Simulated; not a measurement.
Species: the beryllium ion Be3+. Configuration: 1s1. Calculated with a radial shooting solver on a logarithmic mesh with Libxc functionals: scalar-relativistic Kohn-Sham, exchange-only LDA, spin-polarised, spherical densities, finite nucleus; open shells are filled with parallel spins first; Fermi nuclear charge, rms radius 2.519 fm.

Normalised radial functions P(r) = r R(r), r in bohr:

| r | 1s up | 2s up |
|---|---|---|
| 0.01385 | 0.2081 | 0.0668 |
| 0.01848 | 0.2724 | 0.0874 |
| 0.02484 | 0.3569 | 0.1144 |
| 0.03314 | 0.4605 | 0.1475 |
| 0.0442 | 0.5874 | 0.1878 |
| 0.05942 | 0.7430 | 0.2368 |
| 0.07925 | 0.9151 | 0.2899 |
| 0.1057 | 1.0977 | 0.3439 |
| 0.141 | 1.2712 | 0.3898 |
| 0.1895 | 1.4076 | 0.4128 |
| 0.2528 | 1.4592 | 0.3898 |
| 0.3372 | 1.3926 | 0.2968 |
| 0.4533 | 1.1836 | 0.1077 |
| 0.6046 | 0.8712 | -0.1643 |
| 0.8064 | 0.5278 | -0.4765 |
| 1.076 | 0.2471 | -0.7332 |
| 1.446 | 0.0793 | -0.8239 |
| 1.929 | 0.0166 | -0.6959 |
| 2.572 | 0.0019 | -0.4310 |
| 3.459 | 0.0001 | -0.1768 |
| 4.613 | 0.0000 | -0.0450 |

1s up: eigenvalue -188.99 eV, 0 radial nodes, <r> = 0.381 bohr, 90 % of the charge inside 0.678 bohr. 2s up (empty): eigenvalue -37.770 eV, 1 radial node at r = 0.513 bohr, <r> = 1.65 bohr, 90 % of the charge inside 2.53 bohr.

Time and hardware: the calculation behind this took 0.04 s of wall time on one thread (processor not recorded).
